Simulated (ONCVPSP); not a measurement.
## Pseudopotential generation for Ca (Z = 20): ONCV, PBE, scalar-relativistic.

- Element: Ca (Z = 20)
- Generator: ONCVPSP 4.0.1
- Type: optimised norm-conserving Vanderbilt (ONCV)
- Functional: PBE
- Relativity: scalar-relativistic
- Frozen core: [Ar]
- Valence charge: 2
- Reference configuration: 4s2
- Partial waves: 4s: rc 3.35 bohr, ncon 3, nbas 7, qcut 1.9 1/bohr, 3 projectors, debl 1 Ha; p scattering state at 0.11 Ha: rc 3.00 bohr, ncon 4, nbas 8, qcut 2.4 1/bohr, 2 projectors, debl 0.6 Ha; d scattering state at 0.36 Ha: rc 2.65 bohr, ncon 4, nbas 7, qcut 3.7 1/bohr, 3 projectors, debl 2.1 Ha
- Local potential: polynomial inside 2.15 bohr (lpopt 5, dvloc0 0 Ha)
- Core correction: Teter function, fcfact 4.25, rcfact 1.15

In the p channel the program set the typed energies aside and used 0.050, 0.650 Ha. In the d channel the program set the typed energies aside and used -0.072, 2.028, 4.128 Ha.

All-electron outer shells of the reference configuration (PBE, scalar-relativistic, ld1.x):

```tsv
shell	level (eV)	outermost node (bohr)	outermost maximum (bohr)
4s	-3.77	1.43	3.42
```

**Question.** Estimate the cutoffs (Ha) at which the residual kinetic energy of the hardest occupied pseudo-wave falls to 1 and 0.1 mHa per electron.

**Answer.** 1.5 Ha and 4.8 Ha. The cutoffs count occupied waves only; projector 2 of the d channel, the hardest unoccupied one, needs 33 Ha at the loose tolerance.

**Question.** What does a ghost test show?

**Answer.** No bound ghost flagged; GHOST(+) flagged for p at 37.7 eV, s at 63.4 eV.

**Question.** Tests: 4s1; 4s1.5; 4s1 4p1; 3d0.5 4s1.5. Which has the largest error in its energy relative to the reference configuration, and how large is it?

**Answer.** 3d0.5 4s1.5, with +110 meV (all-electron minus pseudo) on +1.05 eV.

Cost: the ONCVPSP run behind this took 4.1 s on one thread (processor not recorded).
